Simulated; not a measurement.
Start from `BC(C)Cl` and change one atom or group to get `CCC(C)Cl`.

PBE0-D4/def2-TZVP geometries, multiplicity 1. Each molecule was computed in one conformer, which needn't be the lowest.

```tsv
property	`BC(C)Cl`
size of the dipole moment (ωB97M-V/def2-TZVPP) / D	1.98
LUMO energy (PBE0/def2-TZVPP) / eV	-0.36
ideal-gas entropy at 298 K and 1 bar (rigid rotor, harmonic PBE0-D4/def2-TZVP) / J/(mol·K)	300
HOMO energy (PBE0/def2-TZVPP) / eV	-8.71
LUMO energy (ωB97M-V/def2-TZVPP) / eV	1.50
HOMO–LUMO gap (PBE/def2-TZVPP) / eV	5.93
```

What does the change do to each property? (Best estimate.)

The program gave:
```csv
property,`CCC(C)Cl`,shift
size of the dipole moment (ωB97M-V/def2-TZVPP) / D,2.08,0.10
LUMO energy (PBE0/def2-TZVPP) / eV,0.98,1.34
"ideal-gas entropy at 298 K and 1 bar (rigid rotor, harmonic PBE0-D4/def2-TZVP) / J/(mol·K)",333,33
HOMO energy (PBE0/def2-TZVPP) / eV,-8.22,0.49
LUMO energy (ωB97M-V/def2-TZVPP) / eV,2.60,1.10
HOMO–LUMO gap (PBE/def2-TZVPP) / eV,6.70,0.77
```

With PBE0 the HOMO rises by 0.49 eV and the LUMO rises by 1.34 eV, so the gap widens by about 0.85 eV. PBE moves the HOMO by 0.54 eV and ωB97M-V by 0.42 eV. The zero-point energy changes by 120.1 kJ/mol with +12 modes. Dipoles are sizes alone; their direction can turn.

Positive LUMOs are unbound, so they and the gaps depend on the basis.

Wall-clock times of runs on species here (10 to 14 atoms): PBE0-D4/def2-TZVPP single point (2 runs), 3.1 to 6 s each; B97M-V/def2-TZVPP single point (2 runs), 9.5 to 21 s each; PBE0-D4/def2-TZVP relaxation (2 runs), 25 to 56 s each; PBE0-D4/def2-TZVP vibrational analysis (2 runs), 3.1 to 4.3 min each. They ran on 2 to 4 threads of Arm Neoverse N1 or Arm Neoverse V2. The hosts were shared with other jobs. The program was a development build.
